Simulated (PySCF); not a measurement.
Compound: BMe2(nacnacH), C5H11BN2.
Structure used (PBE0-D3(BJ)/def2-SVP), in Å, numbered top down from 1:
```xyz
19
C5H11BN2 angstrom
B      0.5067   -0.0111    0.3770
C      0.4606   -0.0317    1.9967
H     -0.5697   -0.0092    2.3921
H      0.9985    0.8302    2.4301
H      0.9496   -0.9337    2.4061
C      2.0104   -0.0138   -0.2277
H      2.0229   -0.0108   -1.3316
H      2.5843   -0.8967    0.1061
H      2.5837    0.8684    0.1094
N     -0.2922    1.2402   -0.1712
C     -1.3491    1.2189   -0.9462
C     -1.9402    0.0347   -1.3943
C     -1.3690   -1.1713   -0.9814
N     -0.3141   -1.2314   -0.2053
H      0.0520    2.1563    0.0925
H     -1.7813    2.1812   -1.2472
H     -2.8180    0.0514   -2.0354
H     -1.8151   -2.1175   -1.3119
H      0.0172   -2.1606    0.0267
```

Theory: delta-SCF UKS SCAN, pcX-2 on the ionised atom, pcseg-1 elsewhere, spin-free X2C in PySCF 2.14.0. Every row has its own mixed basis.

| ionised atom | basis functions | E(ground) (Eh) | E(ionised) (Eh) |
| --- | --- | --- | --- |
| B1 | 198 | -331.50614 | -324.35609 |
| C2 | 198 | -331.50801 | -320.89367 |
| C11 | 198 | -331.51181 | -320.78517 |
| C12 | 198 | -331.51150 | -320.86275 |
| N10 | 198 | -331.52005 | -316.64560 |

What are the 1s binding energies?

E(ionised) − E(ground), at 27.2114 eV a hartree:

```json
{"atom": "B1", "environment": "boron bonded to 2 C and 2 N", "difference (Eh)": "7.15005", "binding energy (eV)": "194.56"}
{"atom": "C2", "environment": "carbon bonded to B and 3 H", "difference (Eh)": "10.61434", "binding energy (eV)": "288.83"}
{"atom": "C11", "environment": "carbon bonded to C, N and H", "difference (Eh)": "10.72664", "binding energy (eV)": "291.89"}
{"atom": "C12", "environment": "carbon bonded to 2 C and H", "difference (Eh)": "10.64875", "binding energy (eV)": "289.77"}
{"atom": "N10", "environment": "nitrogen bonded to B, C and H", "difference (Eh)": "14.87445", "binding energy (eV)": "404.75"}
```

How much do the ground-state energies differ, and what would follow from using one of them for all holes?

They run from -331.5200 Eh (core basis on N10) to -331.5061 Eh (on B1), 0.0139 Eh or 0.38 eV apart, though the state is the same; only basis and grid differ. Pairing the ion of B1 with the ground state of N10 would put its binding energy 0.38 eV too high.

Only 1s holes are shown. Atoms equivalent by their bonding share one computed value, that of the first of them. One conformer (not necessarily the lowest) at the PBE0-D3(BJ)/def2-SVP geometry, without solvent, vibrations or thermal averaging.

On one thread of an Arm Neoverse V2, no GPU (shared host), this took 79 s of wall time and 0.86 GiB of memory at its peak.
